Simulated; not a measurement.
Program: an electronic-structure code. Geometries: PBE0-D4/def2-TZVP. ΔE: electronic, gas phase. CCSD(T)/CBS is the MP2 limit (def2-TZVPP, def2-QZVPP) plus CCSD(T) − MP2 in def2-TZVPP, frozen cores. This one scheme is used for every species. Functionals use def2-TZVPP. B3LYP here is the variant with VWN-RPA as its local correlation; programs differ in this. One conformer a species, not always the lowest.

Reaction (formal exchange of groups at the Al–O bond): `C[CH2][Al]([CH3])[OH]` + BH₃ → `[BH2][Al]([CH3])[CH2]C` + H₂O

`C[CH2][Al]([CH3])[OH]`:

```xyz
14

C    -1.550    1.049    0.554
C    -0.599    0.031    1.185
Al    0.811   -0.649    0.000
C     1.007   -0.127   -1.865
O     1.955   -1.766    0.592
H    -1.017    1.938    0.204
H    -2.069    0.634   -0.315
H    -2.318    1.390    1.255
H    -1.167   -0.827    1.567
H    -0.122    0.462    2.075
H     0.118   -0.394   -2.446
H     1.870   -0.606   -2.332
H     1.126    0.957   -1.966
H     1.954   -2.092    1.490
```

BH₃:

Z-matrix (Å, degrees):
```
B
H 1 1.193
H 1 1.193 2 120.0
H 1 1.193 2 120.0 3 180.0
```

`[BH2][Al]([CH3])[CH2]C`:

Cartesian coordinates in Å:
```
B -1.581 0.565 1.601
Al -0.111 -0.482 0.477
C 0.407 -2.313 0.969
C 0.739 0.356 -1.092
C 0.272 1.758 -1.477
H -1.318 1.272 2.537
H -2.758 0.510 1.362
H 1.336 -2.628 0.486
H 0.527 -2.437 2.050
H -0.374 -3.019 0.662
H 1.823 0.354 -0.908
H 0.610 -0.335 -1.937
H 0.432 2.474 -0.666
H 0.796 2.148 -2.356
H -0.797 1.778 -1.708
```

H₂O:

Cartesian coordinates in Å:
```
O -0.188 0.258 0.223
H 0.702 -0.080 0.344
H -0.515 -0.177 -0.567
```

```json
{"level": "PBE-D4", "ΔE (kJ/mol)": "156.5", "difference from CCSD(T)/CBS": "-14.5"}
{"level": "r2SCAN-D4", "ΔE (kJ/mol)": "173.9", "difference from CCSD(T)/CBS": "2.9"}
{"level": "PBE0-D4", "ΔE (kJ/mol)": "160.2", "difference from CCSD(T)/CBS": "-10.8"}
{"level": "B3LYP-D4", "ΔE (kJ/mol)": "176.5", "difference from CCSD(T)/CBS": "5.5"}
{"level": "ωB97X-V", "ΔE (kJ/mol)": "173.2", "difference from CCSD(T)/CBS": "2.2"}
{"level": "ωB97M-V", "ΔE (kJ/mol)": "176.9", "difference from CCSD(T)/CBS": "5.9"}
{"level": "B2PLYP", "ΔE (kJ/mol)": "181.7", "difference from CCSD(T)/CBS": "10.7"}
{"level": "PBE", "ΔE (kJ/mol)": "157.1", "difference from CCSD(T)/CBS": "-13.9"}
{"level": "r2SCAN", "ΔE (kJ/mol)": "174.1", "difference from CCSD(T)/CBS": "3.1"}
{"level": "PBE0", "ΔE (kJ/mol)": "160.8", "difference from CCSD(T)/CBS": "-10.2"}
{"level": "B3LYP", "ΔE (kJ/mol)": "177.4", "difference from CCSD(T)/CBS": "6.4"}
{"level": "HF/def2-TZVPP", "ΔE (kJ/mol)": "186.8", "difference from CCSD(T)/CBS": "15.8"}
{"level": "MP2/def2-TZVPP", "ΔE (kJ/mol)": "183.8", "difference from CCSD(T)/CBS": "12.8"}
{"level": "SCS-MP2/def2-TZVPP", "ΔE (kJ/mol)": "184.3", "difference from CCSD(T)/CBS": "13.3"}
{"level": "CCSD/def2-TZVPP", "ΔE (kJ/mol)": "174.2", "difference from CCSD(T)/CBS": "3.2"}
{"level": "CCSD(T)/def2-TZVPP", "ΔE (kJ/mol)": "173.1", "difference from CCSD(T)/CBS": "2.1"}
{"level": "HF/def2-QZVPP", "ΔE (kJ/mol)": "187.2", "difference from CCSD(T)/CBS": "16.2"}
{"level": "MP2/def2-QZVPP", "ΔE (kJ/mol)": "182.8", "difference from CCSD(T)/CBS": "11.8"}
{"level": "SCS-MP2/def2-QZVPP", "ΔE (kJ/mol)": "183.2", "difference from CCSD(T)/CBS": "12.2"}
{"level": "HF/CBS(def2)", "ΔE (kJ/mol)": "187.3", "difference from CCSD(T)/CBS": "16.3"}
{"level": "MP2/CBS(def2)", "ΔE (kJ/mol)": "181.7", "difference from CCSD(T)/CBS": "10.7"}
{"level": "CCSD/CBS(def2)", "ΔE (kJ/mol)": "172.1", "difference from CCSD(T)/CBS": "1.1"}
{"level": "CCSD(T)/CBS", "ΔE (kJ/mol)": "171.0", "difference from CCSD(T)/CBS": "0"}
```

Largest T1 diagnostic among the species: 0.011.

From PBE to PBE0 (25 % exact exchange), in def2-TZVPP and without D4, ΔE moves by +3.7 kJ/mol.

CCSD(T)/CBS has its own doubt, a few kJ/mol and more with outer-core shells, so smaller differences from it don't rank the levels.

Wall-clock times of runs on species here (3 to 15 atoms): B97M-V/def2-TZVPP single point (3 runs), 0.55 to 4.7 s each; PBE0-D4/def2-TZVPP single point (4 runs), 0.2 to 3.7 s each; B3LYP-D4/def2-TZVPP single point (4 runs), 0.25 to 6.5 s each; wB97X-V/def2-TZVPP single point (4 runs), 0.5 to 10 s each; PBE0-D4/def2-TZVP relaxation (4 runs), 0.8 to 60 s each; CCSD(T)/def2-TZVPP single point (4 runs), 0.3 s to 16 min each. They ran on 2 to 4 threads of Arm Neoverse V1 (where recorded). Some hosts were shared, so the times are rough. The program was a development build.
